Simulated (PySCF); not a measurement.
## A survey of ²⁹Si NMR shifts

Computational details: GIAO PBE0/pcSseg-1 shieldings, GFN2-xTB geometry, in PySCF (non-relativistic, no solvent, a single conformation, equivalent nuclei averaged).

Shieldings were converted by a linear fit to measured shifts: ²⁹Si: δ = 279.94 − 0.822σ (rms 8.9 ppm, 72 shifts, 25.8 ppm with the 6 outliers that the fit left out vs TMS, solution or neat liquid). Occasional misses reach two or three times the rms, and more in compound classes unlike the fitted ones.

(1) Give the ²⁹Si shifts of `CSC(C)(C)[SiH2]CF`, `FCO[C@H]1C=C(F)[SiH2]O1`, `C#C[Si@@H]1C=C(C#CC)[SiH2]O1`.

(2) Order these by ²⁹Si shift, lowest first.
A. ClCC[SiH]1C=CC=C1
B. C[SiH2]C[C@@H](C)SCF
C. CC#C[C@H]1C[Si@@H](Cl)C1
D. CCS[C@@](C)(F)[SiH2]C
E. CS[Si@@H](F)C(C)(C)C
F. C=C1[SiH2][C@@H]1C1(Cl)CC1

Results:

(1) 
```tsv
compound	environment	δ (ppm)
CSC(C)(C)[SiH2]CF	silicon bonded to 2 C, 2 H	-32.4
FCO[C@H]1C=C(F)[SiH2]O1	silicon bonded to C, O, 2 H, in a 5-membered ring	-25.8
[CH:1]#[C:2][Si@@H:3]1[CH:4]=[C:5]([C:6]#[C:7][CH3:8])[SiH2:9][O:10]1	Si9: silicon bonded to C, O, 2 H, in a 5-membered ring	-20.0
[CH:1]#[C:2][Si@@H:3]1[CH:4]=[C:5]([C:6]#[C:7][CH3:8])[SiH2:9][O:10]1	Si3: silicon bonded to 2 C, O, H, in a 5-membered ring	-26.7
```

(2) F (-122.6 ppm, silicon bonded to 2 C, 2 H, in a 3-membered ring), B (-41.2 ppm, silicon bonded to 2 C, 2 H), D (-33.0 ppm, silicon bonded to 2 C, 2 H), A (-21.6 ppm, silicon bonded to 3 C, H, in a 5-membered ring), C (-3.0 ppm, silicon bonded to 2 C, Cl, H, in a 4-membered ring), E (17.6 ppm, silicon bonded to C, F, S, H).

Timing: 9 timed runs behind this (PBE0/pcSseg-1 NMR shielding; inputs of 15 to 21 atoms) took 40 to 96 s of wall time each (median 77 s), on one thread of various Arm Neoverse processors. The hosts were shared with other jobs, which can slow a run.
